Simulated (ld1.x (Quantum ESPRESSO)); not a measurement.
**californium: TM pseudisation with PBEsol, scalar-relativistic reference atom.**

```json
{
 "Element": "californium (Cf)",
 "Generator": "ld1.x (Quantum ESPRESSO) 7.5",
 "Type": "norm-conserving Troullier–Martins (Kleinman–Bylander form)",
 "Functional": "PBEsol",
 "Relativity": "scalar-relativistic",
 "Frozen core": "[Xe] 4f14 5d10",
 "Valence charge": "20",
 "Reference configuration": "5f10 6s2 6p6 6d0 7s1.75 7p0.25",
 "Partial waves": "6p (bound): rc 1.80 bohr; 6d (bound, empty): rc 2.50 bohr; 5f (bound): rc 1.10 bohr; 6s (bound): rc 1.60 bohr",
 "Local potential": "the s channel",
 "Core correction": "none"
}
```

Occupied shells without a wave of their own: 7p, 7s. They enter only through the test configuration that unscreens the potential.

What the tests gave:

```json
{"Cutoffs needed": "180 Ry and 230 Ry (the cutoffs (Ry, on a coarse ladder) from which the occupation-weighted sum of valence levels, in a spherical-Bessel basis at the reference potential, stays within 10 and 1 mRy of its value at 400 Ry)", "Ghost test": "no extra level below or beside the all-electron valence levels (p, d, f, s tested) (spherical-Bessel basis up to 400 Ry, 20 bohr box)", "Largest excitation error": "-503 meV (all-electron minus pseudo) for 5f10 6s2 6p6 6d0 7s0 7p0, out of 7 test configurations"}
```

Generation and tests took about 6.6 s on one core of a shared server CPU.
